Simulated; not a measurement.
PBE exchange is replaced step by step with exact exchange (0 % is PBE, 25 % PBE0; no dispersion term), basis def2-SVP. System: cis-[CrBr2(acac)2]2- (C10H14Br2CrO4²⁻). Charge -2, multiplicity 5. Geometry: PBE-D4/def2-SVP.

Geometry of the quintet:

```xyz
31

Cr    0.9187   -0.5635   -1.1782
Br    0.0923    0.6136   -3.3285
Br    2.6787   -2.0125   -2.3731
O    -0.4534    0.5258   -0.1195
C    -1.7218    0.5100   -0.3268
C    -2.4319    1.8163   -0.0036
C    -2.4518   -0.5574   -0.8924
C    -1.8287   -1.7314   -1.4000
C    -2.6387   -2.6745   -2.2822
O    -0.5937   -2.0196   -1.2590
H    -3.5390    1.7249   -0.0004
H    -2.0883    2.2037    0.9805
H    -2.1371    2.5713   -0.7673
H    -3.5293   -0.4100   -1.0776
H    -3.7366   -2.5254   -2.1953
H    -2.3873   -3.7313   -2.0473
H    -2.3400   -2.5002   -3.3413
O     2.2994    0.9408   -0.6986
C     2.3324    1.4222    0.4820
C     2.5518    2.9281    0.5881
C     2.1253    0.6673    1.6694
C     1.6990   -0.6813    1.6548
C     1.4823   -1.4083    2.9773
O     1.4423   -1.3827    0.6129
H     1.6311    3.4474    0.2359
H     2.7765    3.2684    1.6222
H     3.3736    3.2439   -0.0924
H     2.2280    1.1718    2.6444
H     1.7568   -0.7962    3.8619
H     2.0746   -2.3501    2.9923
H     0.4148   -1.7113    3.0617
```

A multiply charged anion in the gas phase is held together partly by the finite basis. At PBE-D4/def2-SVP, PBE with 5 % exact exchange/def2-SVP, PBE with 10 % exact exchange/def2-SVP, PBE with 15 % exact exchange/def2-SVP and others the highest occupied level of the charge -2 quintet lies above zero (up to 4.55 eV). It is a level of α spin, whose loss leaves a quartet; that state wasn't run at this geometry and level. The electron is either unbound and held by the finite basis, or the level is raised by self-interaction error. The order of the spin states hangs on the level: the triplet lies 0.22 eV below the quintet at PBE with 5 % exact exchange/def2-SVP, but 0.22 eV above it at PBE with 35 % exact exchange/def2-SVP. The triplet is doubtful at PBE with 5 % exact exchange/def2-SVP (⟨S²⟩ 2.55, where a pure state has 2.00). The triplet is doubtful at PBE with 35 % exact exchange/def2-SVP (⟨S²⟩ 2.82, where a pure state has 2.00).

HOMO and LUMO are taken over both spins.

```
exact exchange (%)  HOMO (eV)  LUMO (eV)  gap (eV)   ⟨S²⟩
                 0       4.55       4.91      0.36  6.042
                 5       4.39       5.05      0.67  6.043
                10       4.22       5.20      0.98  6.044
                15       4.04       5.34      1.31  6.044
                25       3.62       5.66      2.04  6.041
                50       2.06       6.60      4.54  6.021
```

(1) Estimate the row for 35 %.

Results:

(1) 
| exact exchange (%) | HOMO (eV) | LUMO (eV) | gap (eV) | ⟨S²⟩ |
| --- | --- | --- | --- | --- |
| 35 | 3.09 | 6.02 | 2.93 | 6.033 |

Timing: 7 timed runs behind this (inputs of 31 atoms) took 6 to 22 s of wall time each (median 11 s), on one NVIDIA H100 GPU, with 2 threads of AMD EPYC 7R13. Among them: PBE-D4/def2-SVP single point, 11 s. Launch command: `dft run in.yaml --threads 2 --pin off --events-out ev --progress --plain --max-ram 22528MiB --backend cuda --devices 0, --max-vram 18GiB`. The hosts and some GPUs were shared, and the program was a development build.
